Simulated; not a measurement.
CH$_{5}$AlO$_{2}$Si, SMILES `[OH][Al]1[CH2][SiH]1O`, relaxed with RKS PBE0-D4/def2-TZVP from a PBE-D4/def2-SVP geometry. The force threshold is 0.005 eV/Å; the program also tests the step.

The species carries charge 0 and has multiplicity 1.

Start:

```xyz
10

O     2.319   -0.234   -2.013
Al    1.124    0.039   -0.809
C    -0.802    0.427   -0.755
Si   -0.272    0.090    1.067
O    -1.105   -1.034    2.014
H     3.147   -0.701   -1.808
H    -1.092   -0.551   -1.228
H    -1.544    1.195   -1.051
H    -0.229    1.420    1.791
H    -1.547   -0.651    2.792
```

```tsv
step	energy (eV)	largest force (eV/Å)	largest move (Å)
1	-19679.2638	0.854	0.000
2	-19679.3150	0.442	0.035
3	-19679.3280	0.160	0.054
4	-19679.3302	0.102	0.040
5	-19679.3309	0.133	0.030
6	-19679.3322	0.062	0.013
7	-19679.3328	0.014	0.020
8 (rejected)	-19679.3327	0.031	0.009
9	-19679.3328	0.005	0.005
10	-19679.3328	0.032	0.007
11	-19679.3329	0.005	0.002
```

End:

```xyz
10

O     2.306   -0.215   -1.980
Al    1.101   -0.047   -0.807
C    -0.796    0.402   -0.747
Si   -0.285    0.076    1.050
O    -1.133   -0.985    1.990
H     3.160   -0.614   -1.822
H    -1.139   -0.557   -1.184
H    -1.487    1.188   -1.050
H    -0.183    1.381    1.772
H    -1.545   -0.629    2.779
```

Run time 18 s (4 threads of an Intel Xeon 6975P-C on a shared host); peak host memory 0.49 GiB.
